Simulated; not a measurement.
`C[Si]N([SiH3])[SiH3]` + NH₃ → `N[Si]N([SiH3])[SiH3]` + CH₄  (ligand exchange at the Si–C bond)

Isolated molecules relaxed with PBE0-D4/def2-TZVP; ΔE leaves out vibrations. CCSD(T)/CBS adds triple-zeta CCSD(T) − MP2 to the extrapolated MP2 energy (def2 sets, frozen cores). This one scheme is used for every species. Each species was taken in one conformer, which may not be the lowest.

| species | CCSD(T)/CBS(def2) energy (Eh) |
| --- | --- |
| `C[Si]N([SiH3])[SiH3]` | -965.43545 |
| NH₃ | -56.50880 |
| `N[Si]N([SiH3])[SiH3]` | -981.52495 |
| CH₄ | -40.46206 |

Q: Work out ΔE.

A: ΔE = (-981.52495) + (-40.46206) − (-965.43545) − (-56.50880) = -0.04276 Eh = -26.8 kcal/mol.

Largest T1 diagnostic among the species: 0.013.

In def2-TZVPP, CCSD(T) changes the Hartree–Fock value by +2.4 kcal/mol (the triples alone add +0.2 kcal/mol) and MP2 changes it by +1.6 kcal/mol. Leaving LDA and LC-ωPBE aside and taking each functional with its dispersion term where it has one, the values, not all of them listed here, spread over 2.8 kcal/mol, from CAM-B3LYP-D4 to revPBE-D4. LDA lies −0.8 kcal/mol from PBE without D4. At CCSD(T), def2-SVP lies −1.0 kcal/mol from the extrapolated value and def2-TZVPP −0.2 kcal/mol.

Wall times of runs on species here (4 to 14 atoms): revPBE-D4/def2-TZVPP single point (4 runs), 0.25 to 3.2 s each; CCSD(T)/def2-TZVPP single point (4 runs), 0.55 s to 6.9 min each. They ran on 2 to 4 threads of various AMD EPYC, Arm Neoverse and Intel Xeon processors (where recorded). Some hosts were shared, so the times are rough. The program was a development build.
